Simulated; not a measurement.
All-electron atom: Po78+ in [He] 2s2 2p2. Method: Dirac Kohn-Sham, exchange-only PBE, spin-unpolarised, spherical densities, finite nucleus; open shells fill j = l - 1/2 first; Fermi nuclear charge, rms radius 5.5628 fm; computed with a radial shooting solver on a logarithmic mesh with Libxc functionals. Some entries of the table are withheld. Estimate them.

| orbital | occ. | eigenvalue (hartree) | <r^2> (bohr^2) | <r> (bohr) |
|---|---|---|---|---|
| 1s1/2 | 2 | -3764.919 | 0.0003340 | 0.01551 |
| 2s1/2 | 2 | -922.2267 | 0.004709 | 0.06272 |
| 2p1/2 | 2 | (1) | 0.003253 | (2) |
| 2p3/2 | 0 | (3) | 0.004292 | (4) |

Answer. 
(1) 2p1/2 eigenvalue (hartree): -908.8645
(2) 2p1/2 <r> (bohr): 0.05102
(3) 2p3/2 eigenvalue (hartree): -811.1408
(4) 2p3/2 <r> (bohr): 0.05955

The run behind this took 0.02 s on one thread (processor not recorded).
